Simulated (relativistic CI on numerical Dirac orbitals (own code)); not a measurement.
# Inner-shell lines of Es LXXXV

Calculated at this level of theory: Dirac-Coulomb-Breit CI, KLI orbitals optimised for each configuration, model QED (radiative potential, 1s self-energy scaled to tabulated hydrogen-like ionisation energies), valence Slater integrals scaled by 0.9 (own radial code, finite nucleus).

CI space (outside the closed core 1s2 2s2): 2p6.3s2.3p3, 2p5.3s2.3p3.3d, 2p5.3s2.3p3.4s, 2p5.3s2.3p3.4d, 2p6.3s.3p4, 2p5.3s.3p4.4s. Levels of other configurations are missing.

The table holds the strongest lines. The upper levels have an inner-shell vacancy. Auger decay, open to those above the ionisation limit, is not computed, and radiative decays to configurations outside the model are missing too. Absolute energies can be off by a few tenths of a per cent, and at this charge the scaling can make term splittings too narrow, so close lines can change order. LS names give the leading component, which can be well under half, for lower levels too. Brackets number the levels in order of energy.

| λ (Å) | Upper | Lower | A (s⁻¹) | gA (s⁻¹) |
| --- | --- | --- | --- | --- |
| 0.733673 | 2p5.3s2.3p3.3d 4P_5/2 [90] | 2p6.3s2.3p3 4S°_3/2 [2] | 3.89e+15 | 2.33e+16 |
| 0.732936 | 2p5.3s2.3p3.3d 2D_5/2 [37] | 2p6.3s2.3p3 2P°_3/2 [1] | 5.02e+15 | 3.01e+16 |
| 0.73281 | 2p5.3s2.3p3.3d 2D_5/2 [138] | 2p6.3s2.3p3 2P°_3/2 [8] | 5.49e+15 | 3.29e+16 |
| 0.732739 | 2p5.3s2.3p3.3d 2F_7/2 [104] | 2p6.3s2.3p3 2D°_5/2 [3] | 3.28e+15 | 2.62e+16 |
| 0.732725 | 2p5.3s2.3p3.3d 2P_3/2 [38] | 2p6.3s2.3p3 2P°_3/2 [1] | 8.46e+15 | 3.38e+16 |
| 0.732369 | 2p5.3s2.3p3.3d 2D_3/2 [113] | 2p6.3s2.3p3 2P°_1/2 [4] | 7.97e+15 | 3.19e+16 |
| 0.732198 | 2p5.3s2.3p3.3d 2D_5/2 [108] | 2p6.3s2.3p3 2D°_5/2 [3] | 7.11e+15 | 4.26e+16 |
| 0.732081 | 2p5.3s2.3p3.3d 4P_3/2 [105] | 2p6.3s2.3p3 4S°_3/2 [2] | 7.05e+15 | 2.82e+16 |
| 0.731886 | 2p5.3s2.3p3.3d 2P_3/2 [140] | 2p6.3s2.3p3 2P°_3/2 [8] | 7.96e+15 | 3.18e+16 |
| 0.730929 | 2p5.3s2.3p3.3d 2D_5/2 [144] | 2p6.3s2.3p3 2P°_3/2 [8] | 2.94e+15 | 1.76e+16 |
| 0.730914 | 2p5.3s2.3p3.3d 2F_7/2 [115] | 2p6.3s2.3p3 2D°_5/2 [3] | 2.39e+15 | 1.91e+16 |
| 0.559252 | 2p5.3s2.3p3.3d 2D_3/2 [183] | 2p6.3s2.3p3 2P°_3/2 [1] | 6.45e+15 | 2.58e+16 |
| 0.559249 | 2p5.3s2.3p3.3d 2F_7/2 [318] | 2p6.3s2.3p3 2D°_5/2 [3] | 5.26e+15 | 4.21e+16 |
| 0.559132 | 2p5.3s2.3p3.3d 4P_3/2 [316] | 2p6.3s2.3p3 4S°_3/2 [2] | 5.44e+15 | 2.18e+16 |
| 0.559087 | 2p5.3s2.3p3.3d 2D_5/2 [184] | 2p6.3s2.3p3 2P°_3/2 [1] | 6.79e+15 | 4.07e+16 |
| 0.559027 | 2p5.3s2.3p3.3d 2F_5/2 [317] | 2p6.3s2.3p3 4S°_3/2 [2] | 3.30e+15 | 1.98e+16 |
| 0.558638 | 2p5.3s2.3p3.3d 2D_5/2 [320] | 2p6.3s2.3p3 2D°_5/2 [3] | 3.65e+15 | 2.19e+16 |
| 0.558345 | 2p5.3s2.3p3.3d 2D_5/2 [416] | 2p6.3s2.3p3 2P°_3/2 [8] | 7.01e+15 | 4.20e+16 |
| 0.558279 | 2p5.3s2.3p3.3d 2D_5/2 [320] | 2p6.3s2.3p3 4S°_3/2 [2] | 3.04e+15 | 1.82e+16 |
| 0.558258 | 2p5.3s2.3p3.3d 2D_3/2 [417] | 2p6.3s2.3p3 2P°_3/2 [8] | 6.84e+15 | 2.74e+16 |

The run behind this needed 1.8 s of wall time on one thread (processor not recorded).
